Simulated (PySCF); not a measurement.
Molecule: `C=C([O-])OC(C)C`, [C5H9O2]-.

Cartesian coordinates in Å; atom numbers follow the order of the lines, from 1:
```xyz
16

C     2.765    0.056   -0.979
C     1.574    0.620   -0.692
O     1.171    1.795   -0.808
O     0.629   -0.373   -0.153
C    -0.624    0.131    0.187
C    -1.723   -0.552   -0.639
C    -0.891   -0.058    1.687
H     2.939   -0.993   -0.811
H     3.567    0.648   -1.385
H    -0.611    1.212   -0.047
H    -1.738   -1.620   -0.427
H    -1.518   -0.413   -1.698
H    -2.698   -0.126   -0.404
H    -1.853    0.373    1.963
H    -0.892   -1.119    1.936
H    -0.105    0.430    2.259
```

Total charge -1.

Frames of a GFN2-xTB Langevin trajectory at 600 K; GIAO PBE0/pcSseg-1 shieldings in PySCF 2.14, gas phase, non-relativistic; equivalent atoms averaged within each frame.

References, each an isolated molecule treated in the same way: TMS for 13C (186.93 ppm), 1H (31.72 ppm); 17O (336.08 ppm) vs H2O. The references are static minima.

**Question.** How do the shifts (ppm) fluctuate along the trajectory?

**Answer.** 
```
         time (fs)     C2    C5    C1  C6/C7     O3     O4   H10    H8    H9  H11/H12/H13/H14/H15/H16
               250  182.6  62.9  41.0   31.3  261.1  176.4  3.86  3.02  1.63                     1.16
               425  164.2  70.6  23.7   24.1  227.7  220.1  5.98  0.98  2.65                     0.13
               625  165.4  69.2  32.2   29.9  235.4  180.2  5.28  1.42  0.32                     1.84
               800  178.7  69.4  30.6   27.4  257.7  176.5  4.09  1.69  0.22                     1.06
              1000  176.5  67.5  32.5   26.7  242.9  187.1  4.82  1.12  2.48                     1.22
    mean of frames  173.5  67.9  32.0   27.9  245.0  188.1  4.81  1.65  1.46                     1.08
standard deviation    8.2   3.0   6.2    2.8   14.3   18.4  0.87  0.82  1.15                     0.61
```

5 frames give an uncertainty of the mean of about the standard deviation over 2.2 at best, since frames this close in time may not be independent; classical motion lacks zero-point vibration, and the reference would need the same averaging.

Cost: 5 timed runs behind this (PBE0/pcSseg-1 NMR shielding; inputs of 16 atoms) took 16 s of wall time each, on one thread of Arm Neoverse V1. The hosts were shared with other jobs, which can slow a run.
